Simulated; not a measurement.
Relaxation of VO2F (start shape: T-shaped, trans F/O). Method: PBE0-D3(BJ)/def2-TZVP, restricted.

Input:
```yaml
crystal:
  periodic: [false, false, false]
  atoms:
    - { symbol: V, position_ang: [-0.4881, 0.0, -0.0319] }
    - { symbol: F, position_ang: [-0.4881, 0.0, 2.048] }
    - { symbol: O, position_ang: [-0.4881, 0.0, -1.9841] }
    - { symbol: O, position_ang: [1.4642, 0.0, -0.0319] }
basis:
  gaussian: { orbitals: def2-TZVP }
hamiltonian:
  xc: pbe0
  dispersion: d3bj
magnetization:
  spin_polarized: false
relax:
  f_tol: 0.004
  max_steps: 150
  escape_saddle: false
```

Output:

```
[...]
integrals: 0.06 GiB planned
965 factors; their error is unknown
mean field: 0.49 GiB planned
mean field evaluation 1: about -32437.5269 eV, gradient 1.4e2 eV
mean field evaluation 2: about -31515.8048 eV, gradient 6.9e2 eV
mean field evaluation 4: about -32008.5883 eV, gradient 5.2e2 eV
mean field evaluation 8: about -32484.1506 eV, gradient 9.5e-1 eV
mean field evaluation 16: about -32484.2656 eV, gradient 2.2e-5 eV
mean field -32484.26557496 eV, -1193.7747412539 hartree, gradient 2.2e-5 eV, S^2 0.000000; 0 other end points of the search recorded, 0 dependent functions left out
the calculation of the forces begins
reference -32484.26561306 eV, -1193.7747426539 hartree; 24, 24 occupied and 114, 114 virtual orbitals, 965 factors
relax step   1: F+E_penalty+E_count = -32484.31229781 eV  Δ(F+E_penalty+E_count) = +0.000e0 eV  max|allowed force component| = 1.023e1 eV/Å  Δτ_max = 0.0000 Å  (84 SCF iters, accepted)
these checks for a lower state are left out or cut short: starts, cluster_reference, orbital_swaps, neighbouring_geometries, increment
integrals: 0.06 GiB planned
965 factors; their error is unknown
mean field: 0.51 GiB planned
mean field -32488.81737461 eV, -1193.9420168057 hartree, gradient 2.1e-5 eV, S^2 0.000000; 0 other end points of the search recorded, 0 dependent functions left out
the calculation of the forces begins
reference -32488.81741308 eV, -1193.9420182194 hartree; 24, 24 occupied and 114, 114 virtual orbitals, 965 factors
relax step   2: F+E_penalty+E_count = -32488.86522914 eV  Δ(F+E_penalty+E_count) = -4.553e0 eV  max|allowed force component| = 6.901e0 eV/Å  Δτ_max = 0.1944 Å  (54 SCF iters, accepted)
these checks for a lower state are left out or cut short: starts, cluster_reference, orbital_swaps, neighbouring_geometries, increment
integrals: 0.06 GiB planned
965 factors; their error is unknown
mean field: 0.52 GiB planned
mean field evaluation 32: about -32489.6877 eV, gradient 1.1e-3 eV
mean field -32489.68774242 eV, -1193.9740022325 hartree, gradient 2.0e-5 eV, S^2 0.000000; 0 other end points of the search recorded, 0 dependent functions left out
the calculation of the forces begins
reference -32489.68777723 eV, -1193.9740035120 hartree; 24, 24 occupied and 114, 114 virtual orbitals, 965 factors
relax step   3: F+E_penalty+E_count = -32489.73680408 eV  Δ(F+E_penalty+E_count) = -8.716e-1 eV  max|allowed force component| = 1.112e1 eV/Å  Δτ_max = 0.1950 Å  (44 SCF iters, accepted)
these checks for a lower state are left out or cut short: starts, cluster_reference, orbital_swaps, neighbouring_geometries, increment
integrals: 0.06 GiB planned
965 factors; their error is unknown
mean field: 0.52 GiB planned
mean field -32490.90350535 eV, -1194.0186806961 hartree, gradient 1.9e-5 eV, S^2 0.000000; 0 other end points of the search recorded, 0 dependent functions left out
the calculation of the forces begins
reference -32490.90353747 eV, -1194.0186818765 hartree; 24, 24 occupied and 114, 114 virtual orbitals, 965 factors
relax step   4: F+E_penalty+E_count = -32490.95269420 eV  Δ(F+E_penalty+E_count) = -1.216e0 eV  max|allowed force component| = 3.820e0 eV/Å  Δτ_max = 0.1990 Å  (45 SCF iters, accepted)
these checks for a lower state are left out or cut short: starts, cluster_reference, orbital_swaps, neighbouring_geometries, increment
integrals: 0.06 GiB planned
965 factors; their error is unknown
mean field: 0.52 GiB planned
mean field -32491.12861536 eV, -1194.0269533366 hartree, gradient 1.9e-5 eV, S^2 0.000000; 0 other end points of the search recorded, 0 dependent functions left out
the calculation of the forces begins
reference -32491.12864692 eV, -1194.0269544963 hartree; 24, 24 occupied and 114, 114 virtual orbitals, 965 factors
relax step   5: F+E_penalty+E_count = -32491.17774094 eV  Δ(F+E_penalty+E_count) = -2.250e-1 eV  max|allowed force component| = 2.883e-1 eV/Å  Δτ_max = 0.1313 Å  (42 SCF iters, accepted)
these checks for a lower state are left out or cut short: starts, cluster_reference, orbital_swaps, neighbouring_geometries, increment
integrals: 0.06 GiB planned
965 factors; their error is unknown
mean field: 0.52 GiB planned
mean field -32491.13289513 eV, -1194.0271106151 hartree, gradient 1.1e-5 eV, S^2 0.000000; 0 other end points of the search recorded, 0 dependent functions left out
the calculation of the forces begins
reference -32491.13292665 eV, -1194.0271117737 hartree; 24, 24 occupied and 114, 114 virtual orbitals, 965 factors
relax step   6: F+E_penalty+E_count = -32491.18207325 eV  Δ(F+E_penalty+E_count) = -4.332e-3 eV  max|allowed force component| = 2.692e-1 eV/Å  Δτ_max = 0.0585 Å  (43 SCF iters, accepted)
these checks for a lower state are left out or cut short: starts, cluster_reference, orbital_swaps, neighbouring_geometries, increment
integrals: 0.06 GiB planned
965 factors; their error is unknown
mean field: 0.52 GiB planned
mean field evaluation 64: about -32491.1386 eV, gradient 1.3e-1 eV
mean field -32491.13866302 eV, -1194.0273225813 hartree, gradient 1.1e-5 eV, S^2 0.000000; 0 other end points of the search recorded, 0 dependent functions left out
the calculation of the forces begins
reference -32491.13869450 eV, -1194.0273237382 hartree; 24, 24 occupied and 114, 114 virtual orbitals, 965 factors
relax step   7: F+E_penalty+E_count = -32491.18791142 eV  Δ(F+E_penalty+E_count) = -5.838e-3 eV  max|allowed force component| = 2.282e-1 eV/Å  Δτ_max = 0.0445 Å  (43 SCF iters, accepted)
these checks for a lower state are left out or cut short: starts, cluster_reference, orbital_swaps, neighbouring_geometries, increment
integrals: 0.06 GiB planned
965 factors; their error is unknown
mean field: 0.52 GiB planned
mean field -32491.15776708 eV, -1194.0280246424 hartree, gradient 1.3e-5 eV, S^2 0.000000; 0 other end points of the search recorded, 0 dependent functions left out
the calculation of the forces begins
reference -32491.15779872 eV, -1194.0280258052 hartree; 24, 24 occupied and 114, 114 virtual orbitals, 965 factors
relax step   8: F+E_penalty+E_count = -32491.20718218 eV  Δ(F+E_penalty+E_count) = -1.927e-2 eV  max|allowed force component| = 5.124e-2 eV/Å  Δτ_max = 0.1232 Å  (41 SCF iters, accepted)
these checks for a lower state are left out or cut short: starts, cluster_reference, orbital_swaps, neighbouring_geometries, increment
integrals: 0.06 GiB planned
965 factors; their error is unknown
mean field: 0.52 GiB planned
mean field -32491.15790656 eV, -1194.0280297683 hartree, gradient 1.1e-5 eV, S^2 0.000000; 0 other end points of the search recorded, 0 dependent functions left out
the calculation of the forces begins
reference -32491.15793819 eV, -1194.0280309308 hartree; 24, 24 occupied and 114, 114 virtual orbitals, 965 factors
relax step   9: F+E_penalty+E_count = -32491.20734608 eV  Δ(F+E_penalty+E_count) = -1.639e-4 eV  max|allowed force component| = 3.429e-3 eV/Å  Δτ_max = 0.0069 Å  (36 SCF iters, accepted)
integrals: 0.06 GiB planned
965 factors; their error is unknown
mean field: 0.52 GiB planned
mean field evaluation 96: about -32491.0648 eV, gradient 1.3e-2 eV
mean field -32491.15790656 eV, -1194.0280297683 hartree, gradient 1.7e-5 eV, S^2 0.000000; 1 other end points of the search recorded, 0 dependent functions left out
the calculation of the forces begins
reference -32491.15793819 eV, -1194.0280309308 hartree; 24, 24 occupied and 114, 114 virtual orbitals, 965 factors
Total energy: -32491.20737771 eV, -1194.0298477995 hartree
Atom 0 at     0.006514    -0.237321    -0.012533 Å, force     0.000331    -0.003429    -0.000493 eV/Å
Atom 1 at    -0.794265     0.079605     1.516846 Å, force    -0.001732     0.001192     0.003155 eV/Å
Atom 2 at    -0.750419     0.078974    -1.351294 Å, force    -0.001356     0.001127    -0.002352 eV/Å
Atom 3 at     1.538070     0.078741    -0.152920 Å, force     0.002756     0.001110    -0.000310 eV/Å
Dipole moment:    -0.050271    -0.555286     0.095868 e Å
```

Vibrations at the relaxed geometry, end of the output:

```
these checks for a lower state are left out or cut short: stability, starts, cluster_reference, orbital_swaps, neighbouring_geometries, increment
integrals: 0.06 GiB planned
965 factors; their error is unknown
mean field: 0.52 GiB planned
mean field -32491.15789595 eV, -1194.0280293785 hartree, gradient 1.7e-6 eV, S^2 0.000000; 0 other end points of the search recorded, 0 dependent functions left out
the calculation of the forces begins
reference -32491.15792759 eV, -1194.0280305410 hartree; 24, 24 occupied and 114, 114 virtual orbitals, 965 factors
Total energy: -32491.20737986 eV, -1194.0298478784 hartree
Atom 0 at     0.006514    -0.237321    -0.012533 Å, force     0.000382    -0.003331    -0.000458 eV/Å
Atom 1 at    -0.794265     0.079605     1.516846 Å, force    -0.001753     0.001158     0.003167 eV/Å
Atom 2 at    -0.750419     0.078974    -1.351294 Å, force    -0.001363     0.001102    -0.002379 eV/Å
Atom 3 at     1.538070     0.078741    -0.152920 Å, force     0.002734     0.001071    -0.000330 eV/Å
Dipole moment:    -0.050271    -0.555285     0.095867 e Å
Vibrations: 144.60 250.86 385.65 749.60 1109.68 1118.14 cm⁻¹, zero-point energy 0.232999 eV
```

Outcome: the intended bonds are there, in a shape that is pyramidal, angles summing to 349°; minimum. The run left the plane of its flat start without a push: numerical noise or an electronic solution of lower symmetry broke it. Bonds are judged by distance (1.2 times the sum of covalent radii, 1.32 for bridging hydrogen, 1.5 where pieces are held stiffly; atoms across a flat four-ring of two O, N, S or halogen bridges, and doubly bridged s-block atoms, are not joined).
